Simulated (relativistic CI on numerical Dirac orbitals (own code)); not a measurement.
**What each ingredient does to the levels of Ds II**

Base calculation: Dirac-Coulomb-Breit CI, separate exchange-only KLI orbitals for each configuration, model QED (radiative potential, 1s self-energy scaled to tabulated hydrogen-like ionisation energies), valence Slater integrals scaled by 0.85, P86 correlation energy added to each configuration.

CI space (outside the closed core [Rn] 5f14): 6d7 7s2, 6d8 7s, 6d9, 6d7 7s 7p, 6d8 7p, 6d6 7s2 7p, 6d7 7s 7d, 6d6 7s2 6f, 6d8 7d, 6d8 6f, 6d7 7s 8s, 6d8 8s, 6d6 7s2 8s, 6d6 7s2 8p, 6d7 7s 8p, 6d6 7s2 7d, 6d6 7s2 9s, 6d7 7s 6f, 6d7 7s 9s, 6d6 7s2 8d, 6d6 7s2 9p, 6d6 7s2 7f, 6d7 7s 9p, 6d6 7s2 10s, 6d6 7s2 10p, 6d7 7s 7f, 6d7 7p 7d, 6d6 7s2 8f, 6d7 7s 10p, 6d7 7s 8f. Double excitations out of closed p, d and f shells are left out; levels of such configurations are missing from the list, as are those of other unlisted configurations, and high levels can miss mixing partners.

Variants: (1) no correlation estimate; (2) valence Slater integrals scaled by 0.75; (3) configuration mixing switched off. Shifts of the energy above 6d7 7s2 4F_9/2, in cm⁻¹, for the lowest level and the first level of each name with at least 55 % of one term (blank where a level changes its place among those of its configuration and J or its character, or is not in the variant):

```csv
Level,Base,Δ(1),Δ(2),Δ(3)
6d7 7s2 4F_9/2,0.0,0.0,0.0,0.0
6d8 7s 4F_9/2,10394.9,+1294.8,+61.0,-692.1
6d7 7s2 4F_7/2,14642.3,+59.7,+88.4,+266.5
6d8 7s 4F_7/2,17748.7,+1187.9,-429.6,-191.1
6d7 7s2 2H_11/2,27356.3,-4.5,-1347.8,-499.1
6d8 7s 4F_5/2,28011.7,+1056.6,-442.4,+115.8
6d8 7s 4P_1/2,29961.0,+1222.9,-1646.8,-481.4
6d8 7s 4P_3/2,33620.0,,,
6d7 7s2 4P_1/2,36424.6,+277.6,-755.5,
6d7 7s2 2D_3/2,40485.7,,,
6d9 2D_5/2,41150.7,+1708.8,-1393.2,-1295.9
6d8 7s 2G_7/2,46350.2,+1066.1,-2409.8,-3467.2
6d7 7s2 2F_7/2,50293.8,+205.4,-2654.3,-3467.1
```

For a near-neutral ion this model can misplace configurations by up to about 10,000 cm⁻¹ (more where the count of f electrons changes) and terms by 10 to 25 % of their spread. Rates follow the energies as ν³ (E1, M1) or ν⁵ (E2), so they and the lifetimes can be off by large factors. The fine structure of a lone outer electron comes out too small, for d and f at times inverted, and misplaced configurations move strength between like terms.

Ionisation energy from the two ground configurations alone: base 20.26 eV; no correlation estimate 18.98 eV; valence Slater integrals scaled by 0.75 20.3 eV.

LS names give the leading component of a level, which can be under half, so a name can repeat, a term be missing and a line seem to break the LS rules.

Time and hardware: 4 timed runs behind this took 9.9 to 11 s of wall time each, on one thread of Arm Neoverse V1. The hosts were shared, so the times are rough.
